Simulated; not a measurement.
Reactions of `F[Si](F)(Cl)O[SiH3]`.

Program: an electronic-structure code. Geometries: PBE0-D4/def2-TZVP. ΔE: electronic, gas phase. CCSD(T)/CBS is the MP2 limit (def2-TZVPP, def2-QZVPP) plus CCSD(T) − MP2 in def2-TZVPP, frozen cores. This one scheme is used for every species. Functionals use def2-TZVPP. B3LYP here is the variant with VWN-RPA as its local correlation; programs differ in this. Open shells (•) are unrestricted, without spin–orbit coupling. For Br, Ge outer-core shells are correlated without core-valence functions, which leaves a few kJ/mol of doubt a bond. Scalar relativity is left out up to krypton. Each species was taken in one conformer, which may not be the lowest.

| reaction | PBE-D4 (kcal/mol) | B3LYP-D4 (kcal/mol) | ωB97X-V (kcal/mol) | CCSD(T)/CBS(def2) (kcal/mol) |
| --- | --- | --- | --- | --- |
| `F[Si](F)(Cl)O[SiH3]` + `[NH2][GeH2][Cl]` → `F[Si](F)(Cl)[NH][GeH2][Cl]` + `O[SiH3]` | 11.3 | 13.1 | 12.7 | 12.8 |
| `F[Si](F)(Cl)O[SiH3]` + H₂O → `O[Si](F)(Cl)O[SiH3]` + H–F | 8.2 | 8.8 | 8.8 | 8.8 |
| `F[Si](F)(Cl)O[SiH3]` + `[SiH3]Cl` → `F[Si](F)(Cl)[SiH2]Cl` + `O[SiH3]` | 27.1 | 33.7 | 33.9 | 35.1 |
| `F[Si](F)(Cl)O[SiH3]` → `[O][Si](F)(F)Cl`• + `[SiH3]`• | 128.6 | 132.4 | 136.6 | 140.2 |
| `F[Si](F)(Cl)O[SiH3]` + `O[SiH3]` → `F[Si](Cl)(O[SiH3])O[SiH3]` + H–F | 3.8 | 2.8 | 3.9 | 2.7 |
| `F[Si](F)(Cl)O[SiH3]` + H₂S → `F[Si](F)(S)Cl` + `O[SiH3]` | 13.7 | 18.8 | 18.0 | 18.7 |
| `F[Si](F)(Cl)O[SiH3]` + `[CH3][AlH][NH][SiH2]Cl` → `F[Si](F)(Cl)N[SiH2]Cl` + `[CH3][AlH][O][SiH3]` | -1.1 | -1.0 | -0.8 | -0.2 |
| `F[Si](F)(Cl)O[SiH3]` + `[SH][GeH2][Cl]` → `F[Si](F)(Cl)[S][GeH2][Cl]` + `O[SiH3]` | 12.4 | 17.0 | 16.9 | 17.3 |
| `F[Si](F)(Cl)O[SiH3]` + HBr → `F[Si](F)(Cl)Br` + `O[SiH3]` | 8.0 | 12.4 | 11.4 | 11.5 |
| `F[Si](F)(Cl)O[SiH3]` + HCl → `F[Si](F)(Cl)Cl` + `O[SiH3]` | 6.4 | 10.3 | 9.2 | 10.0 |

Largest T1 diagnostic: 0.015, for `[SiH3]`•.

Wall-clock times of runs on species here (2 to 13 atoms): PBE-D4/def2-TZVPP single point (23 runs), 0.2 to 12 s each on 2 to 4 threads, plus one NVIDIA H100 GPU for 5 of the runs; PBE0-D4/def2-TZVP vibrational analysis (18 runs), 0.8 s to 3.6 min each on 2 to 4 threads, plus one NVIDIA H100 GPU for 2 of the runs. They ran on various AMD EPYC, Arm Neoverse and Intel Xeon processors (where recorded). Some hosts and some GPUs were shared, so the times are rough. The program was a development build.
